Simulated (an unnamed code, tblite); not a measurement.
Cost and result up the ladder for trans-Ge(NCMe)2Cl4 (C₄H₆Cl₄GeN₂) (17 atoms). Total charge 0; singlet. Geometry: PBE-D4/def2-SVP.

```xyz
17

Ge    0.003    0.010    0.001
N    -1.794    0.461    1.047
C    -2.790    0.680    1.606
C    -4.030    0.954    2.304
H    -4.662    1.633    1.698
H    -3.817    1.433    3.280
H    -4.581    0.009    2.478
N     1.799   -0.444   -1.044
C     2.790   -0.677   -1.606
C     4.025   -0.968   -2.306
H     4.590   -1.754   -1.766
H     4.648   -0.053   -2.367
H     3.804   -1.323   -3.332
Cl    0.552    2.194   -0.012
Cl   -0.548   -2.174    0.019
Cl   -1.074    0.270   -1.960
Cl    1.084   -0.250    1.960
```

The unnamed code on 4 threads of Arm Neoverse V1 on a shared host; xTB runs through tblite. Times are rough, summed over both states, and most runs start from the orbitals of an earlier one. PBE0-D4/def2-TZVP serves as the yardstick here, not as an exact answer. The other state is a doublet.

The xTB rows come from tblite.

Raw xTB energies of ions are shifted by several eV.

| level | functions | wall time | vertical IE (eV) | difference from PBE0-D4/def2-TZVP (eV) |
| --- | --- | --- | --- | --- |
| GFN2-xTB | 75 | – | 12.69 | 4.09 |
| GFN1-xTB | 81 | – | 13.47 | 4.87 |
| PBE-D4/def2-TZVP | 418 | 28 s | 8.00 | -0.60 |
| PBE0-D4/def2-TZVP (with forces) | 418 | 88 s | 8.60 | 0.00 |
| B97M-V/def2-TZVP | 418 | 1.9 min | 8.36 | -0.24 |
